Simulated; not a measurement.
Results of a calculation; reference values are marked as such.
All-electron atom: Tb III in [Xe] 4f9. Code: a radial shooting solver on a logarithmic mesh with Libxc functionals. Model: Dirac Kohn-Sham, PBEsol, spin-unpolarised, spherical densities, point nucleus; open shells fill j = l - 1/2 first.

Unscreened Slater integrals over Kohn-Sham orbitals (cm^-1). Large and small components are both included. Empty in this configuration: 6s1/2.

integral          value
F0(4f7/2,4f7/2)  230160
F2(4f7/2,4f7/2)  105580
F4(4f7/2,4f7/2)   65536
F6(4f7/2,4f7/2)   46954
F0(4f7/2,4f5/2)  232180
F2(4f7/2,4f5/2)  106650
F4(4f7/2,4f5/2)   66225
G2(4f7/2,4f5/2)  106410
G4(4f7/2,4f5/2)   66085
G6(4f7/2,4f5/2)   47357
F0(4f7/2,5p3/2)  147810
F2(4f7/2,5p3/2)   51224
G2(4f7/2,5p3/2)   28667
G4(4f7/2,5p3/2)   21572
F0(4f7/2,5p1/2)  155570
G4(4f7/2,5p1/2)   24654
F0(4f7/2,6s1/2)   74495
G3(4f7/2,6s1/2)  3447.8
F0(4f5/2,4f5/2)  234250
F2(4f5/2,4f5/2)  107750
F4(4f5/2,4f5/2)   66940
F0(4f5/2,5p3/2)  148390
F2(4f5/2,5p3/2)   50853
G2(4f5/2,5p3/2)   27971
G4(4f5/2,5p3/2)   21133
F0(4f5/2,5p1/2)  156240
G2(4f5/2,5p1/2)   32368
F0(4f5/2,6s1/2)   74597
G3(4f5/2,6s1/2)  3336.5
F0(5p3/2,5p3/2)  124250
F2(5p3/2,5p3/2)   66757
F0(5p3/2,5p1/2)  128110
G2(5p3/2,5p1/2)   68069
F0(5p3/2,6s1/2)   70567
G1(5p3/2,6s1/2)  6638.7
F0(5p1/2,5p1/2)  132480
F0(5p1/2,6s1/2)   71138
G1(5p1/2,6s1/2)  5550.3
F0(6s1/2,6s1/2)   57526

The run behind this needed 0.2 s (wall time) on one thread (processor not recorded).
